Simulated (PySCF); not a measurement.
Ir(PH3)(CO)3, C3H3IrO3P (doublet state).
Structure used (PBE0-D3(BJ)/def2-SVP), in Å, numbered top down from 1:
```
atom  x, y, z in Å
Ir1   -0.1252    0.2418   -0.5479
P2     0.2964   -0.6027    1.6006
H3     1.1338    0.1146    2.4935
H4     0.9342   -1.8707    1.7068
H5    -0.7774   -0.8509    2.4950
C6     1.2145    1.6127   -0.4321
O7     2.0124    2.4360   -0.3758
C8     0.1355   -0.1118   -2.4005
O9     0.2822   -0.2967   -3.5225
C10   -1.9943   -0.2053   -0.5154
O11   -3.1120   -0.4669   -0.5018
```

Level of theory: PBE0-D3(BJ)/def2-SVP geometry optimisation, gas phase, def2 core potentials past Kr in PySCF 2.14.0.

(1) Which atoms are bound to Ir1, and at what distances?

(2) List the angles at Ir1.

(3) Describe the arrangement about Ir1 in numbers.

(4) What are the other bond lengths?

(5) Give some angles away from the centre.

Results:

(1) 4 atoms: C8 1.904 Å, C6 1.920 Å, C10 1.922 Å, P2 2.347 Å. The nearest atom not counted as bound is O9, at 3.05 Å.

(2) 
```json
{"angle": "C6–Ir1–C10", "degrees": "147.5", "distance of the outer atoms (Å)": "3.69"}
{"angle": "P2–Ir1–C8", "degrees": "143.1", "distance of the outer atoms (Å)": "4.03"}
{"angle": "C8–Ir1–C10", "degrees": "96.1", "distance of the outer atoms (Å)": "2.85"}
{"angle": "C6–Ir1–C8", "degrees": "95.5", "distance of the outer atoms (Å)": "2.83"}
{"angle": "P2–Ir1–C6", "degrees": "94.4", "distance of the outer atoms (Å)": "3.14"}
{"angle": "P2–Ir1–C10", "degrees": "94.3", "distance of the outer atoms (Å)": "3.14"}
```

(3) Angles from 94.3° to 147.5°; τ4 = (360° − α − β)/141° = 0.49 with α and β the two widest (0 for a square, 1 for a tetrahedron). The Ir–C distances aren't all alike: 1.904 to 1.922 Å.

(4) P2–H3, P2–H4, P2–H5 1.421 Å; C6–O7, C8–O9, C10–O11 1.148 Å.

(5) Ir1–C6–O7 179.3°, Ir1–C8–O9 178.5°.

Point group: near Cs, missed by 0.12 Å at most; the miss may be what the optimiser left on a soft mode. Charge 0, doublet. ⟨S²⟩ = 0.755 (exact for a doublet: 0.75). Stationary, but not proved a minimum.

Caution for open-shell metal species: one SCF solution and one stationary point were followed, and a lower state or a bent or distorted shape isn't ruled out.

Timing: the PBE0-D3(BJ)/def2-SVP geometry optimisation behind this (11 atoms in its input) took 4.8 min (wall time) on one thread (processor not recorded).
